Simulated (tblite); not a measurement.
C6H13B2ClO.
Bonds: C1–B2, B2–C3, B2–O4, O4–B5, B5–Cl6, B5–C7, C7–C8, C8–C9, C9–C10, C7–C10. Hydrogens: H11, H12, H13 on C1; H14, H15, H16 on C3; H17 on C7; H18, H19 on C8; H20, H21 on C9; H22, H23 on C10.

Computed with GFN2-xTB (tblite), gas phase: L-BFGS steps from a force-field or distance-geometry start until the largest atomic force falls under 0.01 eV/Å.

Step 6: E = -834.1338 eV
```
atom  x, y, z in Å  |  force x, y, z in eV/Å
C1     -3.4129   -1.0580    0.1736   -0.254  -0.121  -0.041
B2     -2.4028    0.1317    0.0306    0.337  -0.034   0.009
C3     -2.6821    1.5883    0.5438   -0.224   0.319   0.018
O4     -1.1497   -0.0489   -0.4470   -0.021  -0.029   0.150
B5     -0.0091   -0.4304    0.0638   -0.120   0.140   0.018
Cl6    -0.0719   -1.4332    1.4968   -0.006  -0.125   0.409
C7      1.3999   -0.0660   -0.5120   -0.132  -0.128  -0.057
C8      2.3797    0.9266    0.1579    0.058  -0.011   0.022
C9      3.5068    0.0186   -0.3405    0.135   0.033  -0.057
C10     2.4947   -1.1213   -0.3194    0.272  -0.154  -0.086
H11    -3.0641   -1.7566    0.9347    0.066   0.050  -0.040
H12    -3.5035   -1.6295   -0.7440   -0.051  -0.095  -0.078
H13    -4.3984   -0.7225    0.4740   -0.141  -0.062  -0.024
H14    -2.3434    1.7148    1.5696    0.017  -0.077   0.051
H15    -2.1439    2.3237   -0.0478   -0.012   0.069  -0.008
H16    -3.7354    1.8254    0.5247   -0.226   0.200   0.041
H17     1.3283    0.2096   -1.5598   -0.027   0.019  -0.272
H18     2.3524    1.9647   -0.1635    0.005  -0.017  -0.065
H19     2.3143    0.8699    1.2406   -0.095   0.100   0.090
H20     4.4190   -0.0658    0.2437   -0.009   0.000   0.070
H21     3.7389    0.2456   -1.3768    0.267   0.145  -0.042
H22     2.5711   -1.9081   -1.0614    0.079  -0.075  -0.104
H23     2.4072   -1.5518    0.6745    0.080  -0.148  -0.005
```

Step 7: E = -834.1731 eV
```
atom  x, y, z in Å  |  force x, y, z in eV/Å
C1     -3.4253   -1.0623    0.1647   -0.070   0.006  -0.006
B2     -2.4125    0.1396    0.0353    0.302  -0.111  -0.064
C3     -2.6988    1.6040    0.5404   -0.085   0.076   0.031
O4     -1.1494   -0.0471   -0.4171   -0.328   0.051   0.030
B5     -0.0113   -0.4526    0.0657    0.195   0.255   0.107
Cl6    -0.0792   -1.4260    1.5209    0.074  -0.154   0.367
C7      1.4030   -0.0800   -0.5210   -0.122  -0.029  -0.012
C8      2.3772    0.9282    0.1534    0.090  -0.108   0.004
C9      3.5147    0.0230   -0.3411    0.103  -0.046  -0.060
C10     2.5093   -1.1285   -0.3293    0.128  -0.059  -0.078
H11    -3.0621   -1.7524    0.9289    0.027   0.059  -0.058
H12    -3.5049   -1.6436   -0.7518   -0.097   0.031   0.035
H13    -4.4082   -0.7253    0.4778   -0.103  -0.134  -0.117
H14    -2.3435    1.7109    1.5631   -0.046  -0.037   0.085
H15    -2.1388    2.3318   -0.0420   -0.151   0.075  -0.028
H16    -3.7543    1.8384    0.5328   -0.098   0.243   0.005
H17     1.3273    0.2111   -1.5696   -0.023  -0.088  -0.114
H18     2.3565    1.9730   -0.1630   -0.042  -0.191  -0.104
H19     2.3067    0.8831    1.2383   -0.081   0.029   0.023
H20     4.4275   -0.0666    0.2448   -0.085   0.028   0.111
H21     3.7695    0.2597   -1.3721    0.146   0.108  -0.003
H22     2.5751   -1.9243   -1.0667    0.157   0.052  -0.102
H23     2.4167   -1.5674    0.6636    0.108  -0.053  -0.052
```

Step 8: E = -834.1910 eV
```
atom  x, y, z in Å  |  force x, y, z in eV/Å
C1     -3.4324   -1.0643    0.1601    0.036   0.072   0.004
B2     -2.4138    0.1421    0.0383    0.090  -0.073  -0.066
C3     -2.7085    1.6132    0.5396   -0.011  -0.069   0.033
O4     -1.1509   -0.0466   -0.4035   -0.264   0.039   0.026
B5     -0.0113   -0.4576    0.0693    0.241   0.231   0.159
Cl6    -0.0812   -1.4258    1.5397    0.110  -0.081   0.240
C7      1.4040   -0.0873   -0.5266   -0.044   0.014   0.022
C8      2.3772    0.9269    0.1515    0.074  -0.142  -0.022
C9      3.5203    0.0247   -0.3427    0.050  -0.076  -0.037
C10     2.5185   -1.1330   -0.3352    0.014   0.010  -0.074
H11    -3.0604   -1.7495    0.9253   -0.003   0.054  -0.061
H12    -3.5076   -1.6503   -0.7557   -0.107   0.087   0.083
H13    -4.4155   -0.7288    0.4776   -0.062  -0.155  -0.150
H14    -2.3442    1.7081    1.5618   -0.092  -0.005   0.063
H15    -2.1390    2.3375   -0.0401   -0.217   0.064  -0.014
H16    -3.7660    1.8493    0.5366    0.017   0.225  -0.007
H17     1.3263    0.2104   -1.5770   -0.019  -0.144   0.006
H18     2.3577    1.9734   -0.1649   -0.057  -0.246  -0.118
H19     2.3015    0.8900    1.2384   -0.060  -0.017  -0.046
H20     4.4301   -0.0666    0.2477   -0.092   0.034   0.125
H21     3.7873    0.2687   -1.3705    0.082   0.078   0.035
H22     2.5799   -1.9313   -1.0717    0.190   0.099  -0.099
H23     2.4233   -1.5762    0.6580    0.124   0.001  -0.102
```

Q: Estimate the geometry and energy of step 9. (The exact step hangs on the optimiser's Hessian estimate; all steps are aligned on step 8, rigid shifts and turns removed.)

A: E = -834.2107 eV, largest force 0.298 eV/Å
```
atom  x, y, z in Å  |  force x, y, z in eV/Å
C1     -3.4392   -1.0651    0.1557    0.108   0.113   0.005
B2     -2.4146    0.1438    0.0413   -0.181   0.013  -0.050
C3     -2.7188    1.6217    0.5398    0.042  -0.169   0.027
O4     -1.1536   -0.0466   -0.3897   -0.043  -0.011   0.072
B5     -0.0092   -0.4566    0.0766    0.165   0.154   0.194
Cl6    -0.0807   -1.4275    1.5639    0.142   0.044   0.055
C7      1.4050   -0.0947   -0.5322    0.051   0.033   0.058
C8      2.3787    0.9226    0.1494    0.029  -0.137  -0.052
C9      3.5269    0.0250   -0.3453   -0.009  -0.079   0.007
C10     2.5283   -1.1377   -0.3425   -0.083   0.064  -0.069
H11    -3.0584   -1.7455    0.9207   -0.029   0.036  -0.047
H12    -3.5128   -1.6554   -0.7583   -0.095   0.119   0.094
H13    -4.4247   -0.7356    0.4741   -0.022  -0.145  -0.154
H14    -2.3469    1.7049    1.5620   -0.133   0.030   0.024
H15    -2.1439    2.3446   -0.0388   -0.253   0.038   0.013
H16    -3.7777    1.8653    0.5402    0.134   0.165  -0.011
H17     1.3247    0.2067   -1.5852   -0.018  -0.185   0.126
H18     2.3576    1.9685   -0.1697   -0.060  -0.247  -0.132
H19     2.2950    0.8965    1.2380   -0.026  -0.071  -0.118
H20     4.4307   -0.0659    0.2537   -0.077   0.026   0.128
H21     3.8071    0.2795   -1.3687    0.021   0.037   0.079
H22     2.5891   -1.9362   -1.0794    0.202   0.126  -0.103
H23     2.4326   -1.5853    0.6505    0.132   0.044  -0.147
```

The energy changes by -0.0197 eV. The first-order estimate −F·Δx gives -0.0268 eV and the mean of the old and new forces, exact on a quadratic surface, -0.0197 eV. The step makes an angle of 58° with the force vector and moves no atom by more than 0.024 Å.

What follows is the cost of the whole relaxation. On an Arm Neoverse N1 with one thread, no GPU, on a shared host, this took 2.9 s of wall time.
